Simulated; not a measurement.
All-electron atom: P2+ in [Ne] 3s2 3p1.

Calculated with a radial shooting solver on a logarithmic mesh with Libxc functionals: non-relativistic Kohn-Sham, AM05, spin-polarised, spherical densities, point nucleus; open shells are filled with parallel spins first.

Energy parts (Ry):
part                       energy
total                  -678.02710
kinetic                 676.73068
electron-nucleus      -1594.84416
Hartree                 282.72233
exchange-correlation    -42.63596

Orbitals (lengths in bohr, moments of r in powers of bohr; <r^-3> diverges for s and p1/2; r(max) is where P^2 peaks; r(90%) holds 90 % of the orbital's charge):
orbital  occ.  eigenvalue (Ry)  r(90%)  <r^-3>   r(max)     <r>
1s up       1        -153.9547   0.186       -  0.06819  0.1042
1s down     1        -153.9434   0.186       -  0.06819  0.1042
2s up       1        -14.39864   0.820       -   0.4213  0.5223
2s down     1        -14.38780   0.820       -   0.4214  0.5221
2p up       3        -10.87280   0.811   62.84   0.3543  0.4853
2p down     3        -10.85733   0.811   62.82   0.3545  0.4851
3s up       1         -2.52553    2.60       -    1.520   1.746
3s down     1         -2.42216    2.62       -    1.519   1.753
3p up       1         -1.82294    2.96   5.510    1.676   1.958
3p down     0         -1.72469    3.02   5.429    1.679   1.982

The highest occupied level is 3p up at -24.802 eV. Summed over all electrons, <r^2> = 13.91 bohr^2, which gives a Langevin (diamagnetic) susceptibility term of -11 x 10^-6 cm^3/mol. The electron density at the nucleus is 2179 e/bohr^3. The spin density at the nucleus is -0.07979 e/bohr^3 (1s -0.09742, 2s 0.02598, 3s -0.00835), a Fermi contact field of -4.18 T. Virial ratio -V/T = 2.00192. Spin moment in Bohr magnetons: 1. For comparison, the ionisation energy in NIST's Atomic Spectra Database is 30.203 eV (measured). In exact Kohn-Sham theory the highest level is minus the ionisation energy, but local and semilocal functionals leave it too shallow, through self-interaction and a potential that decays too fast; potentials with the right tail come closer. The density falls to 0.001 e/bohr^3 at r = 3.45 bohr.

Run on one thread of a shared host, so times are rough (Arm Neoverse N1): 0.14 s of CPU time, 0.14 s wall, 13 iterations on 2476 mesh points.
